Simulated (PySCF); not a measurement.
C4H6F2, SMILES C/C(F)=C(/F)C. Heavy atoms are numbered as in [CH3:1]/[C:2]([F:3])=[C:4](\[CH3:5])[F:6]. Hydrogens are named by the atom that carries them.

The structure is a stationary point at B3LYP-D3(BJ)/def2-SVP.

Calculation: PBE/def2-TZVP (PySCF).

ESP charges are fitted to the potential on shells at 1.4 to 2.0 van der Waals radii. Atomic charges (e), one atom of each kind:

```json
[
 {"atom": "C1 (CH3)", "IAO": "-0.45", "ESP fit": "-0.56", "meta-Löwdin": "-0.36"},
 {"atom": "C2", "IAO": "0.22", "ESP fit": "0.20", "meta-Löwdin": "0.22"},
 {"atom": "F3", "IAO": "-0.26", "ESP fit": "-0.16", "meta-Löwdin": "-0.25"},
 {"atom": "H on C1", "IAO": "0.16", "ESP fit": "0.18", "meta-Löwdin": "0.13"}
]
```

Give the Mayer and Wiberg (Löwdin basis) orders of the bonds. (Estimate from the structure and the level; the computed values follow.)


```
bond   Mayer  Wiberg
-----  -----  ------
C1–C2   1.01    1.29
C2–F3   1.08    1.70
C2–C4   1.76    1.83
C4–C5   1.01    1.29
C4–F6   1.08    1.70
```
